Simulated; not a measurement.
Fm75+, 25 electrons, occupied as [Ar] 3d7.

All-electron calculation, non-relativistic Kohn-Sham, LB94 model potential, spin-polarised, spherical densities, point nucleus; open shells are filled with parallel spins first (spin-orbit coupling, left out, can overturn this in heavy ions); relativity is left out, which matters for an element this heavy. Program: a radial shooting solver on a logarithmic mesh with Libxc functionals.

Energy parts (eV):
kinetic: 690670.91
electron-nucleus: -1457574.92
Hartree: 84168.10
(The LB94 potential has no energy functional, so no total or exchange-correlation energy is given.)

Orbitals (lengths in bohr, moments of r in powers of bohr; r(90%) holds 90 % of the orbital's charge):
orbital  occ.  eigenvalue (eV)      <r^2>       <r^4>  r(90%)
1s down     1        -125342.2  0.0003045   2.331e-07  0.0268
1s up       1        -125341.3  0.0003045   2.331e-07  0.0268
2s up       1        -26627.86   0.004599  0.00003512  0.0958
2s down     1        -26622.95   0.004595  0.00003504  0.0958
2p up       3        -26046.37   0.003365  0.00002159  0.0849
2p down     3        -26044.80   0.003361  0.00002154  0.0849
3s up       1        -10498.07    0.02562   0.0009513   0.217
3s down     1        -10478.06    0.02566   0.0009544   0.217
3p up       3        -10233.13    0.02308   0.0008026   0.209
3p down     3        -10211.50    0.02312   0.0008055   0.209
3d up       5        -9768.154    0.01703   0.0004807   0.185
3d down     2        -9746.176    0.01705   0.0004819   0.185

The highest occupied level is 3d down at -9746.2 eV. The density falls to 0.001 e/bohr^3 at r = 0.47 bohr. Summed over all electrons, <r^2> = 0.3391 bohr^2, which gives a Langevin (diamagnetic) susceptibility term of -0.269 x 10^-6 cm^3/mol. The electron density at the nucleus is 7.202e+05 e/bohr^3. Spin moment in Bohr magnetons: 3. For comparison, the ionisation energy in NIST's Atomic Spectra Database is 9770 eV (theoretical). In exact Kohn-Sham theory the highest level is minus the ionisation energy, but local and semilocal functionals leave it too shallow, through self-interaction and a potential that decays too fast; potentials with the right tail come closer. The spin density at the nucleus is -3.81 e/bohr^3 (1s 3.65, 2s -36.82, 3s 29.35).

Cost: the calculation behind this needed 0.1 s on one thread (processor not recorded).
